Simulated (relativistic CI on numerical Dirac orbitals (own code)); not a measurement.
## Radial parameters of Am⁴⁸⁺

Method of calculation: Dirac-Coulomb-Breit CI, separate exchange-only KLI orbitals for each configuration, QED by a radiative potential, unscaled Slater integrals (own radial code, finite nucleus).

Slater integrals F^k, G^k are unscaled and averaged over j, outside the closed core [Ar] 3d10; ζ comes from projecting the Hamiltonian with its Breit term on Σ l·s of the shell.

- 4s2 4p6 4d10 4f: ζ(4f) = 42432 cm⁻¹; <r>(4f) = 0.2827, <r^2>(4f) = 0.09055 (bohr units).
- 4s2 4p6 4d9 4f2: ζ(4d) = 202510, F^2(4f,4f) = 377160, F^4(4f,4f) = 247740, F^6(4f,4f) = 181810, F^2(4d,4f) = 329390, F^4(4d,4f) = 213640, G^1(4d,4f) = 327680, G^3(4d,4f) = 228990, G^5(4d,4f) = 169170, ζ(4f) = 42145 cm⁻¹; <r>(4d) = 0.306, <r^2>(4d) = 0.1072, <r>(4f) = 0.283, <r^2>(4f) = 0.09079 (bohr units).
- 4s2 4p5 4d10 4f2: ζ(4p) = 1.7501e+06, F^2(4f,4f) = 377110, F^4(4f,4f) = 247710, F^6(4f,4f) = 181780, F^2(4p,4f) = 334960, G^2(4p,4f) = 260830, G^4(4p,4f) = 192590, ζ(4f) = 42023 cm⁻¹; <r>(4p) = 0.3029, <r^2>(4p) = 0.1043, <r>(4f) = 0.2831, <r^2>(4f) = 0.09081 (bohr units).

Averages of the first 10 configurations, taken without configuration mixing, which lowers the lowest level and can move excited configurations by several eV; other configurations of the list can lie among them:

```
     Configuration  Parity  States  Average energy above the lowest level (eV)
   4s2 4p6 4d10 4f     odd      14                                        11.4
   4s2 4p6 4d9 4f2    even     910                                       360.0
  4s2 4p5 4d10 4f2     odd     546                                       784.1
   4s2 4p6 4d10 5s    even       2                                       502.8
   4s2 4p6 4d10 5p     odd       6                                       669.8
  4s2 4p4 4d10 4f3     odd    5460                                      1558.1
   4s 4p6 4d10 4f2    even     182                                      1178.1
 4s2 4p6 4d9 4f 5s     odd     280                                       847.2
   4s2 4p6 4d10 5d    even      10                                       851.3
4s2 4p6 4d8 4f2 5s    even    8190                                      1195.3
```

The run behind this took 1.2 s (wall time) on one thread (processor not recorded).
